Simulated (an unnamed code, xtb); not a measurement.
One start relaxed at several levels (xtb for GFN2-xTB, else the unnamed code in def2-TZVP; the unnamed code runs restricted): C2H6Cl2Si (intended: SMILES [SiH3][C@@H](Cl)CCl), flat 2D drawing with 0.05 A of noise.

```xyz
11

Si    -0.4373     0.9801    -0.7896
C      0.8766    -0.0069    -0.2872
Cl     2.1330    -1.2989     0.2476
C     -0.2569    -0.8591     0.8588
Cl    -1.3019    -1.4867     2.0495
H     -1.4546     0.6243     0.0813
H      0.6747     1.5771    -1.7620
H     -1.2642     1.9673    -1.1734
H      1.5523     0.3535    -1.0115
H     -1.0801    -0.2496     0.6512
H      0.5584    -1.6008     1.1354
```
Charge 0, spin multiplicity 1.

Bonds are judged by distance (1.2 times the sum of covalent radii, 1.32 for bridging hydrogen, 1.5 where pieces are held stiffly; atoms across a flat four-ring of two O, N, S or halogen bridges, and doubly bridged s-block atoms, are not joined).

| level | first stationary point | lowering from it (kcal/mol) | final structure | point group | C–C bonds (Å) | C–Cl bonds (Å) | C–Si bonds (Å) | lowest mode (cm⁻¹) | rough cost (core-s, shared machine) |
|---|---|---|---|---|---|---|---|---|---|
| GFN2-xTB | minimum | 0.0 | same bonds, stereoisomer [SiH3][C@H](Cl)CCl | C1 | 1.510 | 1.777 to 1.793 | 1.924 | 38 | - |
| PBE | minimum | 0.0 | same bonds, stereoisomer [SiH3][C@H](Cl)CCl | C1 | 1.521 | 1.804 to 1.821 | 1.913 | 72 | 300 |
| B3LYP (VWN5) | minimum | 0.0 | same bonds, stereoisomer [SiH3][C@H](Cl)CCl | C1 | … | … | … | 76 | 500 |

Estimate the withheld B3LYP (VWN5) entries.


- B3LYP (VWN5), C–C bonds (Å): 1.520
- B3LYP (VWN5), C–Cl bonds (Å): 1.809 to 1.828
- B3LYP (VWN5), C–Si bonds (Å): 1.909
